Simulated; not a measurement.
C2H3ClF2Si, SMILES F/C=C\[Si@H](F)Cl.

The structure is a stationary point at PBE0-D3(BJ)/def2-SVP. The structure was generated by enumeration; whether it is a known compound was not checked. The values are those of a single conformer.

Two levels are set side by side: PBE/def2-SVPD and PBE0/def2-SVPD. Energy differences of separate SCF runs at the same geometry; the states with an electron removed or added have multiplicity 2 and 2. Differences are taken from unrounded values.

```
quantity                             PBE
---------------------------------  -----
vertical ionisation energy (eV)    10.30
vertical singlet–triplet gap (eV)   4.23
```

These are the PBE values. What does PBE0 give? (Estimate from the structure and the level; the computed values follow.)


| quantity | PBE0 | PBE minus PBE0 |
|---|---|---|
| vertical ionisation energy (eV) | 10.65 | -0.36 |
| vertical singlet–triplet gap (eV) | 4.12 | 0.11 |
